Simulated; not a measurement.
Q: These are the eigenvalues of the occupied orbitals of an atom or ion with whole-number occupations (eV). Method: Dirac Kohn-Sham, LDA (Slater exchange, Perdew-Wang correlation), spin-unpolarised, spherical densities, finite nucleus; Fermi nuclear charge, rms radius of each element as measured or else 0.836 A^(1/3) + 0.57 fm; computed with a radial shooting solver on a logarithmic mesh with Libxc functionals.

1s1/2: -92992.35
2s1/2: -16794.83
2p1/2: -16158.49
2p3/2: -13704.96
3s1/2: -4097.102
3p1/2: -3806.413
3p3/2: -3255.299
3d3/2: -2775.324
3d5/2: -2658.830
4s1/2: -973.9980
4p1/2: -846.6595
4p3/2: -709.6685
4d3/2: -501.5778
4d5/2: -476.0058
4f5/2: -205.0390
5s1/2: -200.0960
4f7/2: -199.0549
5p1/2: -155.0111
5p3/2: -127.5812
5d3/2: -63.7845
5d5/2: -60.2727
6s1/2: -43.6344
6p1/2: -32.7809

Which element is it, and in what charge state? The configuration may be excited. Open shells, if any, fill j = l - 1/2 first.

A: Z = 84, polonium, charge +3: Po3+ in [Hg] 6p1. The list shows which subshells hold electrons but not how many an open one holds; the 1s level, -3417.4 hartree, gives Z - s = 82.7 by -(Z - s)^2/2, which with screening and relativity narrows Z to a few neighbours, and the depths of the outer levels then fix element, charge and occupations together.

Run time: the run behind this took 0.16 s of wall time on one thread (processor not recorded).
